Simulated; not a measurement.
Consider the formal exchange of groups at a B–Sn bond: `O[BH][SnH2][F]` + `C[SiH3]` → `OBC[SiH3]` + `[F][SnH3]`.

Isolated molecules relaxed with PBE0-D4/def2-TZVP; ΔE leaves out vibrations. CCSD(T)/CBS is the MP2 limit (def2-TZVPP, def2-QZVPP) plus CCSD(T) − MP2 in def2-TZVPP, frozen cores. This one scheme is used for every species. DFT in def2-TZVPP. B3LYP here is the variant with VWN-RPA as its local correlation; programs differ in this. def2 core potentials past Kr. For Sn outer-core shells are correlated without core-valence functions, which leaves a few kJ/mol of doubt a bond. Each species was taken in one conformer, which may not be the lowest.

`O[BH][SnH2][F]`:

```xyz
8

O    -0.743    1.660   -0.478
B    -1.215    0.438   -0.226
Sn    0.494   -0.964    0.283
F     1.727    0.559    0.034
H     0.227    1.707   -0.394
H    -2.388    0.222   -0.289
H     0.817   -1.484    1.877
H     1.082   -2.138   -0.808
```

`C[SiH3]`:

Z-matrix (Å, degrees):
```
C
Si 1 1.871
H 1 1.092 2 110.8
H 1 1.092 2 110.8 3 -120.0
H 1 1.092 2 110.8 3 120.0
H 2 1.488 1 110.7 3 -179.9
H 2 1.488 1 110.7 3 -59.9
H 2 1.488 1 110.7 3 60.1
```

`OBC[SiH3]`:

Z-matrix (Å, degrees):
```
C
B 1 1.552
Si 1 1.880 2 110.9
H 1 1.095 2 111.3 3 -117.5
H 1 1.095 2 112.1 3 119.8
O 2 1.358 1 119.0 3 -96.6
H 2 1.205 1 121.8 3 81.3
H 3 1.488 1 110.6 2 -57.6
H 3 1.488 1 110.5 2 -177.4
H 3 1.487 1 110.7 2 62.4
H 6 0.960 2 113.1 1 177.8
```

`[F][SnH3]`:

```xyz
5

F    -0.936    0.547   -1.438
Sn    0.065   -0.038    0.100
H    -1.022    0.095    1.401
H     1.381    1.036    0.194
H     0.512   -1.639   -0.258
```

CCSD(T)/CBS gives -6.9 kJ/mol.

Another level gave -14.5 kJ/mol. Which?
A. B3LYP-D4/def2-TZVPP
B. LC-ωPBE/def2-TZVPP
C. BLYP-D4/def2-TZVPP
D. HF/def2-TZVPP

B. LC-ωPBE -14.5, BLYP-D4 -1.4, B3LYP-D4 -7.3, HF/def2-TZVPP -28.4 kJ/mol.

Largest T1 diagnostic among the species: 0.015.

From BLYP to BHLYP (50 % exact exchange), in def2-TZVPP and without D4, ΔE moves by −14.6 kJ/mol. At CCSD(T), def2-SVP lies −5.1 kJ/mol from the extrapolated value and def2-TZVPP −4.4 kJ/mol. Leaving LDA and LC-ωPBE aside and taking each functional with its dispersion term where it has one, the values, not all of them listed here, spread over 19.7 kJ/mol, from B97M-V to BLYP-D4.

CCSD(T)/CBS has its own doubt, a few kJ/mol and more with outer-core shells, so smaller differences from it don't rank the levels.

Wall-clock times of runs on species here (5 to 11 atoms): BLYP-D4/def2-TZVPP single point (4 runs), 0.65 to 2.9 s each; LC-wPBE/def2-TZVPP single point (3 runs), 0.75 to 4.6 s each; B3LYP-D4/def2-TZVPP single point (4 runs), 0.9 to 7 s each; B97M-V/def2-TZVPP single point (4 runs), 2.5 to 11 s each; PBE0-D4/def2-TZVP relaxation (4 runs), 2.9 s to 2.3 min each; PBE0-D4/def2-TZVP vibrational analysis (4 runs), 18 s to 3.4 min each. They ran on 2 to 4 threads of various AMD EPYC, Arm Neoverse and Intel Xeon processors (where recorded). Some hosts were shared with other jobs. The program was a development build.
